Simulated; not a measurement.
Species: Tl I. Configuration: [Xe] 4f14 5d10 6s1.5 6p1 7p0.5 (fractional occupations, a model configuration). Calculated with a radial shooting solver on a logarithmic mesh with Libxc functionals: scalar-relativistic Kohn-Sham, r2SCAN, spin-unpolarised, spherical densities, finite nucleus; meta-GGA in the generalised Kohn-Sham scheme; Fermi nuclear charge, rms radius 5.4759 fm.

Normalised radial functions P(r) = r R(r), r in bohr:

```
   r/bohr * 4f, o 5d, + 7p (the largest magnitude, 1.51, reaches the edge; | marks zero, & curves that meet)
 0.001061                             &
 0.001266                             &
 0.001509                             &
   0.0018                             &
 0.002146                             &
 0.002579                             &
 0.003076                             &
 0.003668                             &
 0.004373                             &
 0.005215                             &
 0.006219                             &
 0.007475                             &
 0.008913                             &
  0.01063                             &
  0.01267                             &
  0.01511                             &
  0.01817                             &
  0.02166                             &o
  0.02583                             &o
   0.0308                             &o
  0.03673                             & o
  0.04415                             +*o
  0.05264                             +* o
  0.06277                             +*  o
  0.07485                             + *  o
  0.08926                             +   * o
   0.1073                             +     &
   0.1279                             +    o   *
   0.1526                             +  o        *
   0.1819                             &               *
   0.2169                          o  +                   *
   0.2587                       o     +                       *
   0.3109                     o       |+                        *
   0.3708                     o       |+                         *
   0.4421                        o    +                         *
   0.5272                             &                     *
   0.6286                            +|    o            *
   0.7556                            +|          o *
    0.901                            +|        *     o
    1.074                             +    *           o
    1.281                             +  *            o
    1.528                             |&            o
    1.836                             |*+        o
     2.19                             * +     o
    2.611                             * +  o
    3.114                             * +o
    3.713                             *&
    4.463                             &o
    5.322                            +&
    6.346                          +  &
    7.567                         +   &
    9.023                        +    &
    10.76                       +     &
    12.93                       +     &
    15.42                        +    &
    18.39                          +  &
    21.93                           + &
    26.15                            +&
    31.43                             &
    37.48                             &
    44.69                             &
```

4f: eigenvalue -118.62 eV, 0 radial nodes, <r> = 0.468 bohr, 90 % of the charge inside 0.745 bohr. 5d: eigenvalue -19.223 eV, 2 radial nodes at r = 0.186, 0.535 bohr, <r> = 1.38 bohr, 90 % of the charge inside 2.11 bohr. 7p: eigenvalue -0.642 eV, 5 radial nodes at r = 0.0703, 0.202, 0.482, 1.21, 4.45 bohr, <r> = 12.8 bohr, 90 % of the charge inside 18.4 bohr.

The calculation behind this took 0.19 s of wall time on one thread (processor not recorded).
